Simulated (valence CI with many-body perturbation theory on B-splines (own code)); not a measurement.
**Which ion has this spectrum?**

A relativistic CI+MBPT calculation for an atom or ion with 39 electrons gives these levels (cm⁻¹):

```csv
J,Parity,E,g
3/2,even,0,0.76
5/2,even,763116,1.06
3/2,even,789510,1.15
9/2,even,814224,1.02
7/2,even,817352,1.03
1/2,even,817770,1.77
5/2,even,938418,1.20
7/2,even,1568805,1.14
9/2,even,1596326,1.13
3/2,even,1616872,1.09
1/2,even,1632521,1.55
5/2,even,1632822,1.34
11/2,even,1642557,1.08
7/2,even,1683467,1.07
```

The energies are calculated, and their last digits are not significant.

Task: Which is it?
A. Md62+
B. No63+
C. Lr64+
D. Rf65+

Result: B. No63+, ground level (4d3/2^3) J=3/2.

Run time: the run behind this took 59 s on one thread of Arm Neoverse V1. The host was shared, so the time is rough.
